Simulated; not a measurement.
Results of a calculation; reference values are marked as such.
All-electron atom: the rutherfordium ion Rf2+ in [Rn] 5f14 7s2.

Code: a radial shooting solver on a logarithmic mesh with Libxc functionals. Model: scalar-relativistic Kohn-Sham, LDA (Slater exchange, VWN5 correlation), spin-polarised, spherical densities, point nucleus; hard spherical wall at 3 bohr.

Energy parts (hartree):
| part | energy |
|---|---|
| total | -38503.8054 |
| kinetic | 48575.4280 |
| electron-nucleus | -100507.0303 |
| Hartree | 14003.1784 |
| exchange-correlation | -575.3814 |

Orbitals (lengths in bohr, moments of r in powers of bohr; r(max) is where P^2 peaks; r(90%) holds 90 % of the orbital's charge):
orbital,occ.,eigenvalue (hartree),r(90%),r(max)
1s,2,-5814.053,0.0211,0.006315
2s,2,-1142.755,0.0740,0.03935
2p,6,-897.0953,0.0752,0.03522
3s,2,-299.5699,0.180,0.1127
3p,6,-233.3133,0.194,0.1191
3d,10,-187.2911,0.184,0.09804
4s,2,-81.82584,0.373,0.2498
4p,6,-60.34947,0.415,0.2741
4d,10,-42.82185,0.438,0.2766
4f,14,-25.54673,0.436,0.2348
5s,2,-19.64622,0.738,0.5038
5p,6,-12.66112,0.851,0.5695
5d,10,-6.53377,0.999,0.6321
5f,14,-0.97316,1.47,0.7441
6s,2,-3.21678,1.62,1.046
6p,6,-1.58612,2.00,1.284
6d,0,-0.17542,2.31,1.671
6f,0,1.26806,2.49,2.068
7s,2,0.15897,2.49,2.069
7p,0,1.12422,2.55,2.236

The highest occupied level is 7s at 4.326 eV. The configuration is held as typed, so some empty levels lie below it. The density falls to 0.001 e/bohr^3 at r = 2.88 bohr. Summed over all electrons, <r^2> = 50.15 bohr^2, which gives a Langevin (diamagnetic) susceptibility term of -39.7 x 10^-6 cm^3/mol. The pressure on the wall is 899 GPa.

The run behind this took 0.49 s of wall time on one thread (processor not recorded).
